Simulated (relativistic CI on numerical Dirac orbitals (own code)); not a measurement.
Ac11+: computed level list

These numbers are calculated, not measured: Dirac-Coulomb-Breit CI, orbitals from a KLI potential per configuration, a model potential for QED, unscaled Slater integrals (own radial code, finite nucleus).

Configuration list (outside the closed core [Kr] 4d10 4f14): 5s2 5p6 5d10, 5s2 5p6 5d9 6s, 5s2 5p6 5d9 5f, 5s2 5p6 5d9 6p, 5s2 5p6 5d9 5g, 5s2 5p5 5d10 5f, 5s2 5p6 5d9 6d, 5s2 5p6 5d9 7s, 5s2 5p6 5d9 7p, 5s2 5p6 5d9 6f, 5s2 5p5 5d10 5g, 5s2 5p5 5d10 6s, 5s2 5p6 5d9 7d, 5s 5p6 5d10 5f, 5s2 5p6 5d9 8s, 5s2 5p6 5d9 8p, 5s2 5p6 5d9 6g, 5s2 5p5 5d10 6p, 5s 5p6 5d10 5g. Double excitations out of closed p, d and f shells are left out; levels of such configurations are missing from the list, as are those of other unlisted configurations, and high levels can miss mixing partners.

```tsv
No.	Configuration	Term	J	E (cm⁻¹)	%	Next component (%)	jj configuration (%)
1	5s2 5p6 5d10	1S	0	0	100		closed (100)
2	5s2 5p6 5d9 6s	3D	3	436479	100		5d5/2^5 6s (100)
3	5s2 5p6 5d9 6s	3D	2	442983	51	48 1D	5d5/2^5 6s (99)
4	5s2 5p6 5d9 6s	3D	1	488630	100		5d3/2^3 5d5/2^6 6s (100)
5	5s2 5p6 5d9 6s	1D	2	493977	51	48 3D	5d3/2^3 5d5/2^6 6s (99)
6	5s2 5p6 5d9 6p	3P°	2	594938	60	28 3D°	5d5/2^5 6p1/2 (98)
7	5s2 5p6 5d9 6p	3F°	3	600137	48	33 1F°	5d5/2^5 6p1/2 (99)
8	5s2 5p6 5d9 6p	3F°	2	648913	80	12 1D°	5d3/2^3 5d5/2^6 6p1/2 (98)
9	5s2 5p6 5d9 6p	3D°	1	655618	45	31 3P°	5d3/2^3 5d5/2^6 6p1/2 (95)
10	5s2 5p6 5d9 6p	3F°	4	684636	99	1 5s2 5p6 5d9 5f 3F°	5d5/2^5 6p3/2 (99)
11	5s2 5p6 5d9 6p	1P°	1	689034	62	30 3P°	5d5/2^5 6p3/2 (87)
12	5s2 5p6 5d9 6p	1D°	2	689716	54	30 3P°	5d5/2^5 6p3/2 (96)
13	5s2 5p6 5d9 5f	3P°	0	693888	98	2 5s2 5p6 5d9 6p 3P°	5d5/2^5 5f5/2 (98)
14	5s2 5p6 5d9 6p	3D°	3	696573	72	26 1F°	5d5/2^5 6p3/2 (99)
15	5s2 5p6 5d9 5f	3P°	1	702021	83	10 3D°	5d5/2^5 5f5/2 (74)
16	5s2 5p6 5d9 5f	3P°	2	712805	64	27 3D°	5d5/2^5 5f7/2 (56)
17	5s2 5p6 5d9 5f	3H°	6	717053	100		5d5/2^5 5f7/2 (100)
18	5s2 5p6 5d9 5f	3H°	5	717844	63	35 1H°	5d5/2^5 5f5/2 (98)
19	5s2 5p6 5d9 5f	1D°	2	726706	41	38 3F°	5d5/2^5 5f5/2 (62)
20	5s2 5p6 5d9 5f	3F°	3	726835	54	37 3D°	5d5/2^5 5f5/2 (74)
21	5s2 5p6 5d9 6p	3P°	0	729437	98	2 5s2 5p6 5d9 5f 3P°	5d3/2^3 5d5/2^6 6p3/2 (98)
22	5s2 5p6 5d9 5f	3G°	4	730495	41	34 3F°	5d5/2^5 5f5/2 (85)
23	5s2 5p6 5d9 5f	3F°	4	733953	46	38 1G°	5d5/2^5 5f7/2 (86)
24	5s2 5p6 5d9 5f	3G°	5	738976	76	21 1H°	5d5/2^5 5f7/2 (99)
25	5s2 5p6 5d9 6p	3D°	1	740440	48	33 3P°	5d3/2^3 5d5/2^6 6p3/2 (90)
26	5s2 5p6 5d9 6p	3F°	3	740956	49	39 1F°	5d3/2^3 5d5/2^6 6p3/2 (95)
27	5s2 5p6 5d9 5f	1F°	3	744032	38	30 3D°	5d5/2^5 5f7/2 (70)
28	5s2 5p6 5d9 6p	3D°	2	746940	54	24 1D°	5d3/2^3 5d5/2^6 6p3/2 (97)
29	5s2 5p6 5d9 5f	3D°	1	749843	82	10 3P°	5d3/2^3 5d5/2^6 5f5/2 (41)
30	5s2 5p6 5d9 5f	1D°	2	767805	36	31 3P°	5d3/2^3 5d5/2^6 5f7/2 (72)
```

Energies count from the lowest computed level; ° marks odd parity. Filled j subshells are mostly left out of the jj labels.

The mean weight of the leading LS term, summed over parents, in these 30 levels is 66 %, and that of the leading jj configuration (from the same eigenvectors) 89 %, so jj coupling describes them better and the LS labels are nominal.

At this charge transitions that keep the count of f electrons are usually good to a few per cent. Levels and lines within the n = 5 or 6 shells can be off by up to 10 % or somewhat more, and those that change n by about 2 %, since core polarisation is missing. Levels that differ in their count of f electrons can be misplaced by several ten thousand cm⁻¹, since the correlation energy of f electrons is missing or only estimated; rates across such gaps can be off by orders of magnitude.

LS names give the leading component of a level, which can be under half, so a name can repeat, a term be missing and a line seem to break the LS rules.

Time and hardware: the calculation behind this took 1.8 s of wall time on one thread of Intel Xeon 6975P-C (Granite Rapids). The host was shared with other jobs, which can slow a run.
